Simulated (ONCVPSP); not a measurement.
## Gd: what ONCVPSP 4.0.1 does with a changed input

Command:

```bash
oncvpsp.x < Gd.dat > Gd.out
```

Input:

```
# ATOM AND REFERENCE CONFIGURATION
# atsym  z   nc   nv     iexc    psfile
  Gd 64.00   11    4        4      upf
#
#   n    l    f
    1    0    2.00
    2    0    2.00
    2    1    6.00
    3    0    2.00
    3    1    6.00
    3    2   10.00
    4    0    2.00
    4    1    6.00
    4    2   10.00
    5    0    2.00
    5    1    6.00
    4    3    7.00
    5    2    1.00
    6    0    1.75
    6    1    0.25
#
# PSEUDOPOTENTIAL AND OPTIMIZATION
# lmax
    3
#
#   l,   rc,      ep,       ncon, nbas, qcut
    0    3.45    0.00    4    8    1.80
    1    3.25    0.00    5   10    2.50
    2    3.50    0.00    4    8    4.00
    3    1.50    0.00    3    8    9.60
#
# LOCAL POTENTIAL
# lloc, lpopt,  rc(5),   dvloc0
    4    5    1.45    0.00
#
# VANDERBILT-KLEINMAN-BYLANDER PROJECTORs
# l, nproj, debl
    0    2    3.00
    1    2    1.40
    2    1    0.40
    3    1    1.10
#
# MODEL CORE CHARGE
# icmod, fcfact, rcfact
    3    5.50    1.40
#
# LOG DERIVATIVE ANALYSIS
# epsh1, epsh2, depsh
   -2.00    5.00    0.02
#
# OUTPUT GRID
# rlmax, drl
    1.00    0.01
#
# TEST CONFIGURATIONS
# ncnf
    4
# nvcnf
#   n    l    f
    4
    4    3    7.00
    5    2    1.00
    6    0    2.00
    6    1    0.00
#
    4
    4    3    7.00
    5    2    1.00
    6    0    1.00
    6    1    0.00
#
    4
    4    3    7.00
    5    2    1.00
    6    0    0.00
    6    1    0.00
#
    4
    4    3    7.00
    5    2    0.00
    6    0    2.00
    6    1    0.00
#
```

This is an input that runs to its end, with one change: rlmax set to 1 bohr. The unchanged file is no sound one. Note: ghosts flagged at negative energy: s at -49.4 eV, p at -14.8 eV; GHOST(+) flagged for s at 82.1 eV, p at 165.8 eV. A true bound ghost makes a file unfit for plane-wave use.

Problem. How does the run end?

Solution. The program refuses the input: "test_data: must have rlmax>rcmax".

```
ONCVPSP  (Optimized Norm-Conservinng Vanderbilt PSeudopotential)
scalar-relativistic version 4.0.1

test_data: must have rlmax>rcmax
ERROR: test_data found   1 ERROR; stopping
```
